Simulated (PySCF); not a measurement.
Labels have come off several samples. The candidates:

A. SMILES C1=C(C#C)C=NC=C1
B. `Cc1cccc(P(=O)(O)O)c1`
C. SMILES C=CCC
D. `C1=C[C@@H]2[C@H](C(F)F)C[C@H]1C2`

Spectrum 1. ¹³C{¹H} NMR (computed): δ 160.6 (CH), 154.8 (CH), 146.8 (CH), 127.6 (CH), 122.9 (C), 91.3 (CH), 86.4 (C).

Spectrum 2. ¹³C{¹H} NMR (computed): δ 150.2 (CH), 120.2 (CH2), 34.1 (CH2), 17.4 (CH3).

Spectrum 3. ¹³C{¹H} NMR (computed): δ 147.5 (CH), 142.0 (CH), 128.1 (CH), 53.9 (CH2), 47.6 (CH), 46.5 (CH), 45.6 (CH), 29.5 (CH2).

Spectrum 4. ¹³C{¹H} NMR (computed): δ 143.4 (C), 138.2 (CH), 135.6 (CH), 135.5 (C), 133.7 (CH), 133.3 (CH), 23.9 (CH3).

Theoretical values (PySCF): shielding tensors at PBE0/pcSseg-1 (GIAO), GFN2-xTB geometry, B3LYP/pcJ-1 coupling constants (spin–dipole term left out of most H,H and C,H couplings). One averaged value for each set of equivalent atoms, a single conformation, gas phase, no relativistic terms.

Chemical shifts δ = σref − σ; TMS for ¹³C (186.93 ppm), all at this level. Splittings of carbon signals by F and P are missing where no couplings were computed. Shifts are as computed. Against solution values, carbons near 30 ppm lie about +3 ppm off and those near 130 ppm about +5 ppm. Of 1211 compounds with measured shifts, 218 miss one by over three times the rms of a fit or turn the order of signals round; such compounds aren't used in these exercises.

Q: Match each spectrum to its structure.

A: 1–A, 2–C, 3–D, 4–B.

- Spectrum 1 (A): 7 ¹³C signals; δC 160.6 is an aromatic CH next to a ring nitrogen; δC 154.8 is an aromatic CH next to a ring nitrogen.
- Spectrum 2 (C): 4 ¹³C signals; δC 150.2 is an alkene CH; δC 120.2 is a terminal =CH2 carbon.
- Spectrum 3 (D): 8 ¹³C signals; δC 147.5 is an alkene CH; δC 142.0 is an alkene CH.
- Spectrum 4 (B): 7 ¹³C signals; δC 138.2 is an aromatic CH; δC 135.6 is an aromatic CH.

Wall-clock times: B3LYP/pcJ-1 indirect spin-spin coupling (12 atoms), 11 s; PBE0/pcSseg-1 NMR shielding (4 runs, 12 to 20 atoms), 5.3 to 60 s each. They ran on one thread of Arm Neoverse V2 (where recorded). The times give a sense of scale, and aren't a controlled comparison. Some hosts were shared, so the times are rough.
